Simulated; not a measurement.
Program: an electronic-structure code. Geometries: PBE0-D4/def2-TZVP. ΔE: electronic, gas phase. CBS: MP2 limit from def2 TZ/QZ plus the TZ coupled-cluster correction, frozen cores. Functionals use def2-TZVPP. def2 core potentials past Kr. For Sb outer-core shells are correlated without core-valence functions, which leaves a few kJ/mol of doubt a bond. Each species was taken in one conformer, which may not be the lowest.

Reaction (redistribution): `[CH3][SbH2]` + `NB1CO1` → `[CH3][SbH][NH2]` + `B1CO1`

`[CH3][SbH2]`:

Cartesian coordinates in Å:
```
C 0.571 0.529 -0.395
Sb -1.361 -0.268 0.158
H 0.671 0.481 -1.479
H 0.621 1.572 -0.083
H 1.375 -0.034 0.074
H -0.976 -0.383 1.822
H -0.901 -1.897 -0.097
```

`NB1CO1`:

Cartesian coordinates in Å:
```
N -0.790 -1.247 -0.354
B -0.150 -0.037 -0.150
C 0.793 0.956 0.478
O -0.144 1.210 -0.661
H -1.486 -1.378 -1.068
H -0.597 -2.062 0.198
H 1.838 1.034 0.188
H 0.535 1.524 1.368
```

`[CH3][SbH][NH2]`:

Z-matrix (Å, degrees):
```
C
Sb 1 2.149
H 1 1.091 2 109.8
H 1 1.090 2 108.6 3 119.6
H 1 1.090 2 110.1 3 -120.6
N 2 2.038 1 93.9 3 166.5
H 2 1.726 1 92.6 3 67.6
H 6 1.012 2 113.9 1 -70.2
H 6 1.012 2 111.8 1 167.1
```

`B1CO1`:

```xyz
6

B    -0.173   -0.757   -0.391
C     0.020    0.633    0.169
O     0.634   -0.646    0.657
H    -0.572   -1.622   -1.093
H    -0.665    1.069    0.890
H     0.756    1.323   -0.231
```

CCSD(T)/CBS gives +1.15 eV.

Problem. Another level gave +1.16 eV. Which?
A. PBE/def2-TZVPP
B. LDA (SPW92)/def2-TZVPP
C. SCS-MP2/def2-TZVPP
D. r2SCAN0/def2-TZVPP

Solution. C. SCS-MP2/def2-TZVPP 1.16, PBE 1.26, LDA (SPW92) 1.43, r2SCAN0 1.33 eV.

Problem. What do rigid-rotor, harmonic-oscillator terms from PBE0-D4/def2-TZVP frequencies (298.15 K, 1 bar) make of the CCSD(T)/CBS value? (An estimate is asked.)

Solution. Computed: ΔZPE = -0.01 eV, ΔH = +1.15 eV, ΔS = 7 J/(mol·K), ΔG = +1.13 eV.

Largest T1 diagnostic among the species: 0.016.

From BLYP to BHLYP (50 % exact exchange), in def2-TZVPP and without D4, ΔE moves by +0.10 eV. In def2-TZVPP, CCSD(T) changes the Hartree–Fock value by −0.11 eV (the triples alone add −0.03 eV) and MP2 changes it by −0.13 eV. At CCSD(T), def2-SVP lies +0.34 eV from the extrapolated value and def2-TZVPP +0.07 eV.

CCSD(T)/CBS has its own doubt, a few kJ/mol and more with outer-core shells, so smaller differences from it don't rank the levels.

Wall-clock times of runs on species here (6 to 9 atoms): CCSD(T)/def2-SVP single point (4 runs), 0.65 to 5 s each; PBE0-D4/def2-TZVPP single point (4 runs), 1.1 to 3.2 s each; PBE0-D4/def2-TZVP relaxation (4 runs), 7 to 32 s each; CCSD(T)/def2-TZVPP single point (4 runs), 8 s to 2.1 min each; PBE0-D4/def2-TZVP vibrational analysis (4 runs), 29 s to 2.1 min each. They ran on 2 threads of Arm Neoverse V1 (where recorded). Some hosts were shared, so the times are rough. The program was a development build.
